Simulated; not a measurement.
Results of a calculation; reference values are marked as such.
Ionisation of Hs, [Rn] 5f14 6d6 7s2, to Hs+, [Rn] 5f14 6d5 7s2, under several functionals. Dirac Kohn-Sham, spin-unpolarised, spherical densities, point nucleus; open shells are shared between the two j in proportion to 2j + 1; a radial shooting solver on a logarithmic mesh with Libxc functionals.

PW91: E(Hs) (hartree) -42967.8593; Exc (hartree) -657.7007; IE (eV) 9.616; -e(HOMO) (eV) 4.512; <r> HOMO (bohr) 2.183; IE error (eV) +2.016
exchange-only LDA: E(Hs) (hartree) -42932.0007; Exc (hartree) -621.5190; IE (eV) 8.550; -e(HOMO) (eV) 3.525; <r> HOMO (bohr) 2.211; IE error (eV) +0.950
AM05: E(Hs) (hartree) -42945.3547; Exc (hartree) -635.0012; IE (eV) 9.566; -e(HOMO) (eV) 4.442; <r> HOMO (bohr) 2.176; IE error (eV) +1.966
SOGGA: E(Hs) (hartree) -42954.1070; Exc (hartree) -643.8252; IE (eV) 9.503; -e(HOMO) (eV) 4.394; <r> HOMO (bohr) 2.179; IE error (eV) +1.903

NIST Atomic Spectra Database: 7.6 eV (semi-empirical). Closest: exchange-only LDA. The Delta-SCF values span 1.07 eV, the total energies 35.86 hartree. The highest occupied level is 6d5/2. Spin polarisation and multiplet splitting are left out, so open shells lie too high by an amount that depends on their filling. Sharing an open shell by 2j + 1 raises it above the true ground level by a part of the spin-orbit splitting, which enters the differences from NIST.

Beside tabulated values, note that spin-unpolarised runs miss the spin-polarisation part of the exchange energy of open shells.

Cost: 8 timed runs behind this needed 0.29 to 0.32 s of wall time each (median 0.32 s), on one thread of Arm Neoverse N1. The hosts were shared with other jobs.
